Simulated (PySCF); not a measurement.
## Input and output

[Hg(Cp)]+ (singlet). PySCF 2.14.0, RHF HF, Hg def2-SVP with ECP60, C def2-SVP, H def2-SVP; non-relativistic Hamiltonian with scalar-relativistic core potentials where named; density fitting; no spin-orbit coupling. Purpose: level HF.

```python
mol = gto.M(atom='''
Hg    -1.03930    -0.67675    -1.03292
C      1.29865     0.08190     1.86362
C      0.38786     1.25364     1.91106
C     -0.84742     0.88291     1.49990
C     -0.77548    -0.56269     1.21990
C      0.61756    -1.00175     1.42301
H      2.34120     0.09893     2.18614
H      0.67507     2.24246     2.27306
H     -1.75552     1.48409     1.47491
H     -1.62021    -1.22897     1.45086
H      0.97311    -2.02757     1.33171''',
    basis={'Hg': 'def2-SVP', 'C': 'def2-SVP', 'H': 'def2-SVP'},
    ecp={'Hg': 'def2-SVP'},
    charge=1, spin=0)
mf = scf.RHF(mol)
mf = mf.density_fit()  # fitting sets: Hg def2-universal-JKFIT, C def2-universal-JKFIT, H def2-universal-JKFIT
mf.conv_tol = 1e-08; mf.max_cycle = 55
mf.kernel(dm0)  # dm0: converged density of the relaxed state
mf.nuc_grad_method().kernel()
```

Run from Python with OMP_NUM_THREADS=2; the lines above give its settings. Where DIIS fails, smearing, a level shift and second-order steps follow.
It took 2.6 s on 2 threads of Arm Neoverse V2 (shared host), from an already converged density.

Question: Where do the frontier levels lie, over both spins?

Answer: HOMO -13.50 eV, LUMO -5.79 eV. 

Question: What does the SCF print?

Answer: 
```
init E= -344.284560071497
cycle= 1 E= -344.312213695883  delta_E= -0.0277  |g|= 0.0762  |ddm|= 0.888
cycle= 2 E= -344.314128057286  delta_E= -0.00191  |g|= 0.035  |ddm|= 0.255
cycle= 3 E= -344.314475632809  delta_E= -0.000348  |g|= 0.0146  |ddm|= 0.0587
cycle= 4 E= -344.314564774636  delta_E= -8.91e-05  |g|= 0.00391  |ddm|= 0.0486
...
cycle= 8 E= -344.314573315923  delta_E= -4.85e-08  |g|= 7.6e-05  |ddm|= 0.00105
cycle= 9 E= -344.314573322401  delta_E= -6.48e-09  |g|= 3.4e-05  |ddm|= 0.000393
Extra cycle  E= -344.314573323095  delta_E= -6.95e-10  |g|= 1.52e-05  |ddm|= 8.97e-05
converged SCF energy = -344.314573323095
```

Question: What are the Mulliken charges and spins?

Answer: 
```json
{"atom": "Hg1", "charge (e)": "0.651", "spin (e)": "0.000"}
{"atom": "C2", "charge (e)": "0.022", "spin (e)": "0.000"}
{"atom": "C3", "charge (e)": "0.022", "spin (e)": "0.000"}
{"atom": "C4", "charge (e)": "-0.056", "spin (e)": "0.000"}
{"atom": "C5", "charge (e)": "-0.237", "spin (e)": "0.000"}
{"atom": "C6", "charge (e)": "-0.056", "spin (e)": "0.000"}
{"atom": "H7", "charge (e)": "0.116", "spin (e)": "0.000"}
{"atom": "H8", "charge (e)": "0.116", "spin (e)": "0.000"}
{"atom": "H9", "charge (e)": "0.116", "spin (e)": "0.000"}
{"atom": "H10", "charge (e)": "0.190", "spin (e)": "0.000"}
{"atom": "H11", "charge (e)": "0.116", "spin (e)": "0.000"}
```

Question: What forces act on the atoms (eV/Å)?

Answer: 
```
Hg  -0.07 -0.03 -0.59
C   -0.05 -0.68 -0.12
C   -0.67  0.13 -0.08
C    0.64  0.56  0.48
C   -0.70 -0.56  0.15
C    0.72  0.45  0.47
H   -0.39  0.00 -0.17
H   -0.10 -0.37 -0.19
H    0.34 -0.24  0.00
H    0.43  0.34  0.01
H   -0.14  0.40  0.03
```


The geometry was relaxed with PBE0 (Hg def2-SVP with ECP60, C def2-SVP, H def2-SVP).
